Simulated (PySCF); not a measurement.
Screening by computed properties: pick the candidate that meets the target.

Species are written as SMILES; each is one conformer at its optimised geometry, gas phase, non-relativistic unless stated. Electronic properties by PySCF.

The conformers computed, where there is a choice (atom-mapped SMILES and torsion angles):
- `[CH3:1][c:2]1[o:3][c:4]([C:5](=[O:6])[Cl:7])[cH:8][c:9]1[SiH3:10]`: O3–C4–C5–O6 -179°
- `[CH2:1]=[CH:2][CH2:3][Si@H:4]([Cl:5])/[C:6]([F:7])=[CH:8]/[SiH3:9]`: C1–C2–C3–Si4 -107°, C2–C3–Si4–Cl5 -61°, C3–Si4–C6–F7 -63°
- `[CH3:1][CH2:2][PH:3][c:4]1[cH:5][cH:6][cH:7][c:8]([F:9])[cH:10]1`: C1–C2–P3–C4 -52°, C2–P3–C4–C5 -72°
- `[F:1][CH2:2][CH2:3][CH2:4][C+:5]1[CH:6]=[CH:7][CH:8]=[C:9]([F:10])[CH2:11]1`: F1–C2–C3–C4 -58°, C2–C3–C4–C5 175°, C3–C4–C5–C6 178°
- `[cH:1]1[cH:2][cH:3][c:4]([CH:5]2[CH2:6][CH2:7]2)[o+:8][cH:9]1`: C3–C4–C5–C6 146°

The conformers of `COC(=O)[Si@H](OC=O)SC` aren't listed.

**Question.** Wanted: HOMO energy above -7 eV (PBE0/pcSseg-1) and HOMO–LUMO gap above 5.6 eV (PBE0/pcSseg-1), at GFN2-xTB geometries. Which candidate meets both?
A. `c1ccc(C2CC2)[o+]c1`
B. `CCPc1cccc(F)c1`
C. `C=CC[Si@H](Cl)/C(F)=C/[SiH3]`
D. `FCCC[C+]1CC(=CC=C1)F`
E. `S([Si@H](C(OC)=O)OC=O)C`
F. `Cc1oc(C(=O)Cl)cc1[SiH3]`

**Answer.** B. Computed values:
| species | HOMO energy | HOMO–LUMO gap |
| --- | --- | --- |
| FCCC[C+]1CC(=CC=C1)F | -12.47 eV | 4.31 eV |
| c1ccc(C2CC2)[o+]c1 | -12.25 eV | 4.96 eV |
| C=CC[Si@H](Cl)/C(F)=C/[SiH3] | -7.41 eV | 6.57 eV |
| Cc1oc(C(=O)Cl)cc1[SiH3] | -7.30 eV | 5.28 eV |
| S([Si@H](C(OC)=O)OC=O)C | -7.11 eV | 6.28 eV |
| CCPc1cccc(F)c1 | -6.72 eV | 6.00 eV |

Timing: 6 timed runs behind this (PBE0/pcSseg-1 NMR shielding; inputs of 17 to 22 atoms) took 37 s to 2.8 min of wall time each (median 75 s), on one thread of various Arm Neoverse and Intel Xeon processors (where recorded). Some hosts were shared with other jobs, which can slow a run.
